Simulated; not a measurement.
Trial structure: SiF2, multiplicity 1.

```xyz
3

Si    -0.0120    -0.0069     0.7459
F      0.9796    -0.6573    -0.3868
F     -0.9675     0.6641    -0.3591
```
Charge 0, spin multiplicity 1.

What does the optimisation end at, by r2SCANh/def2-TZVP, unrestricted?

After 5 energy evaluations the energy has fallen by 8.29 kJ/mol and the intended bonds are there, in a shape that is bent, 100°. The end point (C2v): minimum.

Final distances Si1–F2 1.598 Å, Si1–F3 1.598 Å; angles at Si1 100°.

No other multiplicity that converged ends lower. At the end point <S²> = 0.00. Bonds are judged by distance (1.2 times the sum of covalent radii, 1.32 for bridging hydrogen, 1.5 where pieces are held stiffly; atoms across a flat four-ring of two O, N, S or halogen bridges, and doubly bridged s-block atoms, are not joined).
